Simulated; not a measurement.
A nudged elastic band was laid between two geometries of C3H9Al + H4Si (18 atoms, charge 0, multiplicity 1).

Method: RKS LDA/6-31G* in the program.

```
movable images  : 7
climbing image  : yes
spring          : 5.0 eV/Å²
optimiser       : quadratic models (default)
start path      : straight line
force threshold : 0.03 eV/Å
iteration limit : 60
end points      : relaxed
```

First end point:

```xyz
18
Properties=species:S:1:pos:R:3
Al 0.089 -0.367 0.145
H -0.012 -1.143 1.558
C 1.817 -0.188 -0.755
H 2.129 -1.159 -1.190
H 1.781 0.538 -1.589
H 2.629 0.117 -0.067
C -1.564 0.010 -0.865
H -2.149 -0.936 -0.861
H -2.224 0.726 -0.328
C -1.325 0.470 -2.295
H -2.264 0.634 -2.861
H -0.760 1.425 -2.333
H -0.725 -0.264 -2.867
Si -0.183 2.563 0.782
H 0.738 3.564 1.409
H -0.006 2.538 -0.704
H -1.607 2.819 1.162
H 0.204 1.221 1.388
```

Last end point:

```xyz
18
Properties=species:S:1:pos:R:3
Al 0.104 0.751 -0.333
H 0.039 -0.233 1.620
C 1.766 -0.166 -0.803
H 1.655 -1.267 -0.806
H 2.085 0.125 -1.823
H 2.603 0.092 -0.129
C -1.625 -0.058 -0.802
H -1.687 -1.077 -0.367
H -2.471 0.511 -0.370
C -1.765 -0.144 -2.320
H -2.703 -0.644 -2.635
H -1.769 0.858 -2.794
H -0.933 -0.712 -2.782
Si 0.248 3.078 0.436
H 1.208 3.261 1.588
H 0.751 4.004 -0.644
H -1.059 3.666 0.905
H 0.120 0.525 1.789
```

Problem. What changes between the two ends?

Solution. Bonds broken: Al1–H2, Si14–H18. Bonds formed: Al1–Si14, H2–H18. C3H9Al + H4Si becomes C3H11AlSi + H2.

Problem. What energy profile does the band end with?

Solution. The run converged. The highest image is number 4 of 0 to 8, 17.3 kcal/mol above the first end and 12.9 kcal/mol above the last; the last end lies 4.4 kcal/mol above the first. A structure lower than the last end lies on the path between it and the top, so the climb from that side starts below the end, which may itself be a saddle point or a shallow side well. Another band between the same ends (7 images) ends at a top of the same energy, where a vibrational analysis finds 1 clearly imaginary mode. The orbitals stay closed-shell, which can raise the energy where a bond breaks towards radicals; this wasn't checked here.

```json
{"image": "0", "path coordinate (Å)": "0.00", "energy (kcal/mol)": "0.0", "Al1–H2 (Å)": "1.62", "Si14–H18 (Å)": "1.52", "Al1–Si14 (Å)": "3.01"}
{"image": "1", "path coordinate (Å)": "0.72", "energy (kcal/mol)": "0.2", "Al1–H2 (Å)": "1.62", "Si14–H18 (Å)": "1.52", "Al1–Si14 (Å)": "3.02"}
{"image": "2", "path coordinate (Å)": "1.44", "energy (kcal/mol)": "0.6", "Al1–H2 (Å)": "1.62", "Si14–H18 (Å)": "1.52", "Al1–Si14 (Å)": "3.04"}
{"image": "3", "path coordinate (Å)": "2.16", "energy (kcal/mol)": "3.7", "Al1–H2 (Å)": "1.62", "Si14–H18 (Å)": "1.54", "Al1–Si14 (Å)": "2.93"}
{"image": "4", "path coordinate (Å)": "2.89", "energy (kcal/mol)": "17.3", "Al1–H2 (Å)": "1.74", "Si14–H18 (Å)": "1.90", "Al1–Si14 (Å)": "2.60"}
{"image": "5", "path coordinate (Å)": "3.75", "energy (kcal/mol)": "6.0", "Al1–H2 (Å)": "2.10", "Si14–H18 (Å)": "2.62", "Al1–Si14 (Å)": "2.44"}
{"image": "6", "path coordinate (Å)": "4.60", "energy (kcal/mol)": "4.3", "Al1–H2 (Å)": "2.18", "Si14–H18 (Å)": "2.93", "Al1–Si14 (Å)": "2.45"}
{"image": "7", "path coordinate (Å)": "5.46", "energy (kcal/mol)": "4.3", "Al1–H2 (Å)": "2.18", "Si14–H18 (Å)": "2.91", "Al1–Si14 (Å)": "2.45"}
{"image": "8", "path coordinate (Å)": "6.32", "energy (kcal/mol)": "4.4", "Al1–H2 (Å)": "2.19", "Si14–H18 (Å)": "2.89", "Al1–Si14 (Å)": "2.45"}
```

Problem. What is the geometry of the highest image?

Solution. 
```xyz
18
Properties=species:S:1:pos:R:3:forces:R:3
Al 0.148 0.067 -0.061 0.00 0.00 0.00
H -0.008 -0.129 1.658 0.00 0.00 0.00
C 2.007 -0.249 -0.555 0.01 0.01 0.00
H 2.225 -1.328 -0.650 0.00 0.00 0.00
H 2.255 0.228 -1.520 0.00 0.00 0.00
H 2.691 0.165 0.209 0.00 0.00 0.00
C -1.598 -0.242 -0.897 0.01 0.01 -0.01
H -1.774 -1.334 -0.970 0.00 0.00 -0.01
H -2.379 0.139 -0.209 0.00 0.00 -0.01
C -1.719 0.411 -2.268 -0.02 -0.01 0.01
H -2.711 0.238 -2.729 0.00 0.00 0.00
H -1.572 1.508 -2.218 0.00 0.00 0.01
H -0.966 0.022 -2.981 0.00 0.00 0.01
Si 0.014 2.610 0.439 0.01 0.00 0.00
H 1.170 3.310 1.100 0.00 0.00 0.00
H 0.039 3.013 -1.018 0.00 0.00 0.00
H -1.261 3.174 1.006 0.00 0.00 0.00
H 0.007 0.968 1.396 -0.01 0.00 0.00
```

The run took 8.5 min on 2 threads of Intel(R) Xeon(R) Processor @ 2.50GHz (Skylake/Cascade Lake), on a shared host, peak memory 0.18 GiB.
